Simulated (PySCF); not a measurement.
Computed vibrations of [CeN(CH3)2]−

[CeN(CH3)2]− (singlet). PySCF 2.14.0, RKS PBE0, Ce lcecp-2-SVP with ECP46, N def2-SVP, C def2-SVP, H def2-SVP; non-relativistic Hamiltonian with scalar-relativistic core potentials where named; density fitting; no spin-orbit coupling. Central differences of gradients.

```xyz
10

Ce    0.1008   -0.0011   -0.1855
N     1.6363   -0.0014    0.8343
C    -1.1656    2.1102    0.4455
H    -1.9431    2.4686   -0.2620
H    -1.7038    1.8680    1.3878
H    -0.5263    2.9799    0.6909
C    -1.2097   -2.0924    0.4533
H    -1.0539   -2.9124   -0.2834
H    -0.9101   -2.5124    1.4321
H    -2.3083   -1.9359    0.4935
```

Run from Python with OMP_NUM_THREADS=2. Where DIIS fails, smearing, a level shift and second-order steps follow.
It took 3.4 min on 2 threads of Arm Neoverse V2, on a shared host.

What are the harmonic wavenumbers and infrared intensities?

Negative numbers are unstable modes, those under 60 cm⁻¹ near the noise; a finer grid moves soft modes by up to 10 cm⁻¹.
```json
{"cm⁻¹": "-44", "km/mol": "–", "symmetry": ""}
{"cm⁻¹": "65", "km/mol": "0.2", "symmetry": ""}
{"cm⁻¹": "82", "km/mol": "11.3", "symmetry": ""}
{"cm⁻¹": "131", "km/mol": "17.2", "symmetry": ""}
{"cm⁻¹": "191", "km/mol": "5.2", "symmetry": ""}
{"cm⁻¹": "319", "km/mol": "7.5", "symmetry": ""}
{"cm⁻¹": "341", "km/mol": "88.6", "symmetry": ""}
{"cm⁻¹": "379", "km/mol": "85.3", "symmetry": ""}
{"cm⁻¹": "415", "km/mol": "67.8", "symmetry": ""}
{"cm⁻¹": "500", "km/mol": "14.8", "symmetry": ""}
{"cm⁻¹": "507", "km/mol": "27.7", "symmetry": ""}
{"cm⁻¹": "923", "km/mol": "161.9", "symmetry": ""}
{"cm⁻¹": "1092", "km/mol": "0.8", "symmetry": ""}
{"cm⁻¹": "1094", "km/mol": "0.8", "symmetry": ""}
{"cm⁻¹": "1412", "km/mol": "0.3", "symmetry": ""}
{"cm⁻¹": "1415", "km/mol": "0.1", "symmetry": ""}
{"cm⁻¹": "1423", "km/mol": "1.6", "symmetry": ""}
{"cm⁻¹": "1429", "km/mol": "0.0", "symmetry": ""}
{"cm⁻¹": "2958", "km/mol": "69.3", "symmetry": ""}
{"cm⁻¹": "2965", "km/mol": "55.7", "symmetry": ""}
{"cm⁻¹": "3034", "km/mol": "72.4", "symmetry": ""}
{"cm⁻¹": "3042", "km/mol": "66.5", "symmetry": ""}
{"cm⁻¹": "3080", "km/mol": "42.4", "symmetry": ""}
{"cm⁻¹": "3087", "km/mol": "34.5", "symmetry": ""}
```

Is this a minimum?

Probably not: 1 unstable, though so soft as to be near the noise; the lowest moves the atoms so:
```
Ce  -0.01  0.00  0.00
N    0.00 -0.03 -0.01
C    0.03  0.01  0.02
H    0.03  0.03  0.03
H    0.03  0.00  0.02
H    0.04  0.00  0.04
C    0.02 -0.01  0.01
H    0.54 -0.17  0.31
H   -0.30  0.32  0.25
H   -0.03 -0.25 -0.51
```
